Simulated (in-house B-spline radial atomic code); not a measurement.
**Response and correlation of At⁻**

Closed shell [Xe] 4f14 5d10 6s2 6p6. Computed with an all-electron radial atomic-structure program (B-spline basis): Dirac-Hartree-Fock, relativistic RPA (time-dependent Dirac-Hartree-Fock) for the response and second-order many-body perturbation theory for correlation, no-pair Dirac-Coulomb Hamiltonian, finite nucleus.

Command:
```bash
python run_mb.py task.json out
```
Settings (nuclear radius in fm, box in bohr, cutoff in hartree):
```
basis_form          2
Z                   85
core_configuration  [Xe] 4f14 5d10 6s2 6p6
rms_radius          5.53912
mass_number         210
speed_of_light      137.036
box_radius          67.716
lmax                7
intervals           68
virtual_cutoff      180625.0
```

Cost of the run: 34 s on 1 thread of Intel(R) Xeon(R) Platinum 8559C, on a shared host.

```json
{"multipole (bohr³, bohr⁵, bohr⁷)": "dipole", "uncoupled": "74.653", "coupled RPA": "92.261"}
{"multipole (bohr³, bohr⁵, bohr⁷)": "quadrupole", "uncoupled": "954.33", "coupled RPA": "?"}
{"multipole (bohr³, bohr⁵, bohr⁷)": "octupole", "uncoupled": "39389", "coupled RPA": "66156"}
```

Problem. What is the coupled quadrupole polarisability?

Solution. 1624.9 atomic units, +70 % against the uncoupled value.

Problem. Which subshells carry the dipole polarisability?

Solution. 6p3/2 90.5 %, 6p1/2 9.5 %, 6s1/2 -0.3 %.

Problem. What does the dipole shielding factor come to?

Solution. The dipole shielding factor is 1.015, against the exact N/Z = 86/85 = 1.012 of the non-relativistic theorem.

Dipole polarisability at imaginary frequency:

| u (Eh) | α(iu) (bohr³) |
| --- | --- |
| 0 | 92.26 |
| 0.0177 | 91.15 |
| 0.053 | 83.8 |
| 0.106 | 68.82 |
| 0.177 | 52.15 |
| 0.354 | 29.06 |
| 0.707 | 12.93 |
| 1.77 | 3.716 |

Problem. What dispersion coefficients follow for two such ions (the dispersion part alone)?

Solution. C6 = (3/π)∫α(iu)²du = 1407 hartree·bohr⁶ and C8 = 117300 hartree·bohr⁸.

Second-order correlation energy by the highest angular momentum of the excited pair (hartree): s -0.03656, p -0.316, d -0.9328, f -1.918, g -1.541, h -0.5595, i -0.2577, k -0.1297.

Problem. What is the second-order correlation energy at the partial-wave limit?

Solution. The listed waves sum to -5.691 hartree; extrapolating the increments as (l + 1/2)⁻⁴ gives -5.956 hartree, -1.88 eV per electron.
